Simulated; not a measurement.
Calculated with an electronic-structure code (gas phase, PBE0-D4/def2-TZVP geometries, no zero-point term in ΔE). CBS: MP2 limit from def2 TZ/QZ plus the TZ coupled-cluster correction, frozen cores. This one scheme is used for every species. Functionals use def2-TZVPP. B3LYP here is the variant with VWN-RPA as its local correlation; programs differ in this. Elements past krypton have def2 core potentials. For Sn outer-core shells are correlated without core-valence functions, which leaves a few kJ/mol of doubt a bond. Each species was taken in one conformer, which may not be the lowest.

`CC[BH][SnH3]` + `O=CO` → `CCBC(=O)O` + `[SnH4]`  (formal exchange of groups at a B–Sn bond)

`CC[BH][SnH3]`:

```xyz
13

C    -2.220   -0.258   -0.241
C    -0.720   -0.518   -0.304
B     0.218    0.364    0.553
Sn    2.434    0.498    0.165
H    -2.470    0.690   -0.724
H    -2.792   -1.042   -0.742
H    -2.565   -0.196    0.794
H    -0.372   -0.647   -1.334
H    -0.492   -1.503    0.161
H    -0.220    0.946    1.508
H     2.879    2.093   -0.271
H     2.952   -0.525   -1.109
H     3.368    0.098    1.543
```

`O=CO`:

```xyz
5

O    -0.479   -0.116   -1.241
C    -0.142   -0.372   -0.125
O     0.395    0.497    0.735
H    -0.226   -1.360    0.350
H     0.453    1.352    0.281
```

`CCBC(=O)O`:

Z-matrix (Å, degrees):
```
C
C 1 1.522
H 1 1.092 2 111.0
H 1 1.093 2 111.2 3 -119.4
H 1 1.092 2 111.8 3 120.3
B 2 1.551 1 118.3 3 61.7
H 2 1.104 1 110.8 3 -178.8
H 2 1.098 1 111.5 3 -65.1
C 6 1.574 2 121.8 1 2.7
H 6 1.196 2 121.1 1 -173.6
O 9 1.209 6 118.2 2 -88.0
O 9 1.339 6 119.0 2 91.5
H 12 0.971 9 107.1 6 -179.7
```

`[SnH4]`:

Cartesian coordinates in Å:
```
Sn 0.000 0.000 0.000
H -0.686 -1.371 0.743
H 0.102 -0.257 -1.681
H 1.561 0.266 0.630
H -0.977 1.362 0.308
```

```
         level  ΔE (eV)
       PBE0-D4    -0.20
      B3LYP-D4    -0.25
        r2SCAN    -0.26
          PBE0    -0.20
 HF/def2-TZVPP    -0.25
 HF/def2-QZVPP    -0.25
MP2/def2-QZVPP    -0.13
 MP2/CBS(def2)    -0.11
```

Task: What does CCSD(T)/CBS give? (Estimate.)

Result: the program gave: -0.14 eV. The listed levels differ from it by -0.06, -0.11, -0.12, -0.06, -0.11, -0.11, 0.01, 0.03 eV.

Largest T1 diagnostic among the species: 0.016.

In def2-TZVPP, CCSD(T) changes the Hartree–Fock value by +0.07 eV (the triples alone add −0.00 eV) and MP2 changes it by +0.10 eV.

CCSD(T)/CBS has its own doubt, a few kJ/mol and more with outer-core shells, so smaller differences from it don't rank the levels.

Wall-clock times of runs on species here (5 to 13 atoms): PBE0-D4/def2-TZVPP single point (4 runs), 0.6 to 3.2 s each on 2 to 4 threads; B3LYP-D4/def2-TZVPP single point (4 runs), 0.8 to 5.5 s each on 2 to 4 threads; PBE0-D4/def2-TZVP relaxation (4 runs), 2.6 to 47 s each on 2 to 4 threads; PBE0-D4/def2-TZVP vibrational analysis (2 runs), 22 to 51 s each on 2 threads; CCSD(T)/def2-TZVPP single point (4 runs), 4.3 s to 6 min each on 2 to 4 threads; CCSD(T)/def2-QZVPP single point (2 runs), 3.9 s to 8 min each on 2 threads, plus one NVIDIA H100 GPU for one of the runs. They ran on various AMD EPYC and Arm Neoverse processors. The hosts and some GPUs were shared, and the program was a development build.
